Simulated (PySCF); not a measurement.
Vibration and rotation of At₂

RHF-CCSD(T) constants of At₂, ¹Σg⁺ (singlet), closed shell (basis At cc-pVDZ-PP with ECP60; scalar-relativistic core potentials; PySCF 2.14; masses 209.9871 and 209.9871 u):

```
ωe              : 144.4 cm⁻¹
ωexe            : 0.324 cm⁻¹
Be              : 0.018724 cm⁻¹
αe              : 4.46e-05 cm⁻¹
D (centrifugal) : 1.26e-09 cm⁻¹
De to At + At   : 1.33 eV
```

Q: Give the vibrational terms G(v) and spacings up to v = 6.

A: G(v) = ωe(v+½) − ωexe(v+½)².

```json
{"v": "0", "G(v) (cm⁻¹)": "72.1", "G(v) − G(v−1)": "", "Bv (cm⁻¹)": "0.01870"}
{"v": "1", "G(v) (cm⁻¹)": "215.9", "G(v) − G(v−1)": "143.8", "Bv (cm⁻¹)": "0.01866"}
{"v": "2", "G(v) (cm⁻¹)": "359.0", "G(v) − G(v−1)": "143.1", "Bv (cm⁻¹)": "0.01861"}
{"v": "3", "G(v) (cm⁻¹)": "501.4", "G(v) − G(v−1)": "142.5", "Bv (cm⁻¹)": "0.01857"}
{"v": "4", "G(v) (cm⁻¹)": "643.2", "G(v) − G(v−1)": "141.8", "Bv (cm⁻¹)": "0.01852"}
{"v": "5", "G(v) (cm⁻¹)": "784.4", "G(v) − G(v−1)": "141.2", "Bv (cm⁻¹)": "0.01848"}
{"v": "6", "G(v) (cm⁻¹)": "924.9", "G(v) − G(v−1)": "140.5", "Bv (cm⁻¹)": "0.01843"}
```

Q: How well does the Morse estimate ωe²/(4ωexe) reproduce De, and what is D0?

A: It gives 1.99 eV, 150 % of the computed De. D0 = De − G(0) = 1.33 − 0.01 = 1.32 eV.

Correlated steps freeze 8 core orbitals. Correlated levels converge slowly with the basis: in double zeta they bind strong bonds too weakly, by up to about 1 eV, and carry superposition errors of some tenths. Spin–orbit coupling is left out, which matters for elements this heavy, above all for dissociation energies. Where the molecule has an RHF reference, its open-shell atoms are computed with UHF.
